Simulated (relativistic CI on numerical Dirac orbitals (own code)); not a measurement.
Cn76+: q coefficients and field-shift factors

Calculated at this level of theory: Dirac-Coulomb-Breit CI, separate exchange-only KLI orbitals for each configuration, derivatives by finite differences, unscaled Slater integrals, QED left out (own radial code, finite nucleus).

Configurations in the expansion (outside the closed core [Ar] 3d10): 4s²4p⁶, 4s²4p⁵4d, 4s²4p⁴4d², 4s²4p⁵4f, 4s4p⁶4d, 4s²4p⁴4f², 4s4p⁶4f, 4p⁶4d². Levels of other configurations are missing.

With x = (α/α₀)² − 1 an excitation energy changes as ω = ω₀ + qx; K = 2q/ω₀ is the relative enhancement. Terms are leading LS components, so labels can repeat. The field-shift factor is F = δν/δ⟨r²⟩ for the transition from the lowest level.

Lowest level 4s²4p⁶ ¹S0.

| Level | ω₀ (cm⁻¹) | q (cm⁻¹) | K | F (GHz/fm²) |
| --- | --- | --- | --- | --- |
| 4s²4p⁵4d ³P°0 | 2423424 | 214700 | 0.177 | 504 |
| 4s²4p⁵4d ³P°1 | 2515679 | 228200 | 0.181 | 513 |
| 4s²4p⁵4d ³F°3 | 2531389 | 214400 | 0.169 | 495 |
| 4s²4p⁵4d ³D°2 | 2554539 | 217000 | 0.17 | 508 |
| 4s²4p⁵4d ³F°4 | 3808379 | 1.618e+06 | 0.849 | 884 |
| 4s²4p⁵4d ¹D°2 | 3845859 | 1.619e+06 | 0.842 | 905 |
| 4s²4p⁵4d ³D°3 | 3921521 | 1.62e+06 | 0.826 | 913 |
| 4s²4p⁵4d ¹P°1 | 4179398 | 1.646e+06 | 0.788 | 875 |
| 4s²4p⁴4d² ⁵D0 | 4857602 | 467000 | 0.192 | 950 |
| 4s²4p⁴4d² ⁵D1 | 4931749 | 480100 | 0.195 | 935 |
| 4s²4p⁴4d² ³F3 | 4943232 | 466600 | 0.189 | 960 |
| 4s²4p⁴4d² ³F2 | 4967304 | 485300 | 0.195 | 933 |
| 4s²4p⁴4d² ³G4 | 4983888 | 465800 | 0.187 | 964 |

At this charge energies of transitions that change n are usually good to better than 1 %, and those within a shell (Δn = 0) to a few per cent.
